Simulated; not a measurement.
Values are calculated unless marked as measured or tabulated.
All-electron atom: Es XXIII in [Xe] 4f14 5d9 (the NIST ground configuration). Code: a radial shooting solver on a logarithmic mesh with Libxc functionals. Model: non-relativistic Kohn-Sham, LDA (Slater exchange, Perdew-Wang correlation), spin-unpolarised, spherical densities, point nucleus; relativity is left out, which matters for an element this heavy.

Normalised radial functions P(r) = r R(r), r in bohr:

r               4d       5s
0.0009887   0.0000   0.0822
0.001287    0.0001   0.1039
0.001676    0.0001   0.1299
0.002183    0.0003   0.1604
0.002865    0.0007   0.1957
0.003731    0.0015   0.2316
0.004858    0.0033   0.2651
0.006326    0.0069   0.2890
0.008237    0.0143   0.2926
0.01081     0.0298   0.2600
0.01408     0.0591   0.1776
0.01833     0.1137   0.0357
0.02387     0.2098  -0.1563
0.03108     0.3666  -0.3545
0.04047     0.5966  -0.4706
0.05312     0.8909  -0.3874
0.06917     1.1465  -0.0534
0.09007     1.2006   0.4101
0.1173      0.8456   0.6669
0.1527      0.0012   0.3720
0.1989     -1.0878  -0.3927
0.261      -1.8900  -0.9354
0.3399     -1.9158  -0.5019
0.4426     -1.3101   0.6592
0.5763     -0.5979   1.4926
0.7504     -0.1713   1.3487
0.9771     -0.0278   0.6722
1.283      -0.0020   0.1729
1.67       -0.0001   0.0221
2.175      0.0000   0.0011

4d: eigenvalue -1472.1 eV, 1 radial node at r = 0.153 bohr, <r> = 0.322 bohr, 90 % of the charge inside 0.473 bohr. 5s: eigenvalue -774.74 eV, 4 radial nodes at r = 0.0193, 0.0714, 0.175, 0.384 bohr, <r> = 0.645 bohr, 90 % of the charge inside 0.900 bohr.

Run time: the run behind this needed 0.1 s of wall time on one thread (processor not recorded).
